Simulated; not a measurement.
Spin states of [borazine]+, started from a rough parent molecule geometry. Each multiplicity (2, 4) was relaxed separately from this start (or a copy with other small noise):

```xyz
12

B      0.9933    -1.0192    -0.0913
N      1.3603     0.2497     0.2622
B      0.3630     1.3286     0.3177
N     -0.9696     1.0407     0.1130
B     -1.4008    -0.2894    -0.2421
N     -0.3516    -1.3159    -0.3704
H      1.7859    -1.8868    -0.1685
H      2.3292     0.5080     0.3985
H      0.7374     2.4139     0.6073
H     -1.6208     1.7140     0.1409
H     -2.5461    -0.5240    -0.4073
H     -0.6804    -2.2196    -0.5601
```

Charge 1. Energies are electronic, without zero-point terms. Only these multiplicities were tried. The multiplicity alone is fixed; the spatial state is the one that the search reached.

**Question.** Give the order of the spin states from r2SCAN/def2-TZVP (unrestricted).

**Answer.** Doublet < quartet. The doublet lies lowest; the quartet follows 97.0 kcal/mol above it.

```json
[
 {"state": "doublet", "ΔE (kcal/mol)": "0.0", "<S²>": "0.77", "point group": "Cs", "bonding": "same bonds", "Hessian": "minimum"},
 {"state": "quartet", "ΔE (kcal/mol)": "97.0", "<S²>": "3.77", "point group": "Cs", "bonding": "same bonds", "Hessian": "minimum"}
]
```

- doublet: Bond lengths (Å): B1–N2 1.439, B1–N6 1.441, B1–H7 1.181, N2–B3 1.476, N2–H8 1.018, B3–N4 1.416, B3–H9 1.191, N4–B5 1.415 (the first ones only); angles (°): N2–B1–N6 111.1, N2–B1–H7 124.3, N6–B1–H7 124.2, B1–N2–B3 125.0, B1–N2–H8 117.4, B3–N2–H8 117.5, N2–B3–N4 117.5, N2–B3–H9 119.0 (the first ones only).
- quartet: Bond lengths (Å): B1–N2 1.514, B1–N6 1.514, B1–H7 1.259, N2–B3 1.477, N2–H8 1.021, B3–N4 1.422, B3–H9 1.187, N4–B5 1.422 (the first ones only); angles (°): N2–B1–N6 105.0, N2–B1–H7 104.6, N6–B1–H7 104.6, B1–N2–B3 120.8, B1–N2–H8 119.1, B3–N2–H8 120.1, N2–B3–N4 115.3, N2–B3–H9 120.7 (the first ones only).
